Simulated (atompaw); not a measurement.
**PBE PAW (atompaw) dataset for Ge, scalar-relativistic all-electron reference.**

* Element: Ge (Z = 32)
* Generator: atompaw 4.2.0.5
* Type: PAW
* Functional: PBE
* Relativity: scalar-relativistic
* Frozen core: [Ar] 3d10
* Valence charge: 4
* Reference configuration: 4s2 4p1 (charge +1)
* Partial waves: 4s (bound); 4s channel at -1 Ry; 4p (bound); 4p channel at 0.05 Ry
* Local potential: bessel scheme, radius 1.35 bohr
* Core correction: smooth core density matched at 1.15 bohr
* Augmentation charge: sinc compensation charge, radius 1.90 bohr; PAW radius 1.95 bohr; waves and projectors: bloechl

All-electron outer shells of the reference configuration (PBE, scalar-relativistic, ld1.x):

```json
{"shell": "4s", "level (eV)": "-19.86", "outermost node (bohr)": "0.77", "outermost maximum (bohr)": "1.71"}
{"shell": "4p", "level (eV)": "-11.24", "outermost node (bohr)": "0.82", "outermost maximum (bohr)": "2.08"}
```

**Question.** Is a potential produced?

**Answer.** No. atompaw 4.2.0.5 stopped with "atompaw: The overlap operator has at least one negative eigenvalue!": the overlap operator built from these waves and projectors is not positive definite.

Run time: the atompaw run behind this lasted 2.1 s of wall time on one thread (processor not recorded). Command: `atompaw < Ge.input > Ge.log`.
